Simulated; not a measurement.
Species: No+. Configuration: [Rn] 5f14 6d1 (not the ground configuration).

All-electron calculation, scalar-relativistic Kohn-Sham, PBE, spin-polarised, spherical densities, finite nucleus; open shells are filled with parallel spins first (spin-orbit coupling, left out, can overturn this in heavy ions); Fermi nuclear charge, rms radius 5.9 fm (estimated from 0.836 A^(1/3) + 0.57 fm). Program: a radial shooting solver on a logarithmic mesh with Libxc functionals.

Energy parts (eV):
| part | energy |
|---|---|
| total | -994338.54 |
| kinetic | 1228748.14 |
| electron-nucleus | -2571814.94 |
| Hartree | 364278.60 |
| exchange-correlation | -15550.33 |

Orbitals (lengths in bohr, moments of r in powers of bohr; r(max) is where P^2 peaks):
| orbital | occ. | eigenvalue (eV) | r(max) |
|---|---|---|---|
| 1s up | 1 | -149944.3 | 0.006633 |
| 1s down | 1 | -149944.3 | 0.006633 |
| 2s up | 1 | -29218.81 | 0.04084 |
| 2s down | 1 | -29218.80 | 0.04084 |
| 2p up | 3 | -23262.37 | 0.03612 |
| 2p down | 3 | -23262.36 | 0.03612 |
| 3s up | 1 | -7613.352 | 0.1166 |
| 3s down | 1 | -7613.356 | 0.1166 |
| 3p up | 3 | -5997.419 | 0.1221 |
| 3p down | 3 | -5997.424 | 0.1221 |
| 3d up | 5 | -4813.779 | 0.1004 |
| 3d down | 5 | -4813.779 | 0.1004 |
| 4s up | 1 | -2052.353 | 0.2585 |
| 4s down | 1 | -2052.351 | 0.2585 |
| 4p up | 3 | -1526.887 | 0.2815 |
| 4p down | 3 | -1526.885 | 0.2815 |
| 4d up | 5 | -1075.724 | 0.2839 |
| 4d down | 5 | -1075.722 | 0.2839 |
| 4f up | 7 | -625.3709 | 0.2421 |
| 4f down | 7 | -625.3706 | 0.2421 |
| 5s up | 1 | -478.1633 | 0.5236 |
| 5s down | 1 | -478.1636 | 0.5236 |
| 5p up | 3 | -308.6830 | 0.5884 |
| 5p down | 3 | -308.6897 | 0.5884 |
| 5d up | 5 | -152.8149 | 0.6544 |
| 5d down | 5 | -152.8251 | 0.6544 |
| 5f up | 7 | -12.0931 | 0.7845 |
| 5f down | 7 | -12.0127 | 0.7842 |
| 6s up | 1 | -69.9199 | 1.097 |
| 6s down | 1 | -69.8125 | 1.096 |
| 6p up | 3 | -32.0536 | 1.354 |
| 6p down | 3 | -31.7482 | 1.351 |
| 6d up | 1 | -5.8533 | 2.261 |
| 6d down | 0 | -5.1615 | 2.225 |

The highest occupied level is 6d up at -5.853 eV. The spin density at the nucleus is -14.88 e/bohr^3 (1s 0.03, 2s -0.41, 3s 0.33, 4s 0.02, 5s 0.70, 6s -15.54). Summed over all electrons, <r^2> = 64.19 bohr^2, which gives a Langevin (diamagnetic) susceptibility term of -50.8 x 10^-6 cm^3/mol.

Cost: the calculation behind this needed 0.39 s of wall time on one thread (processor not recorded).
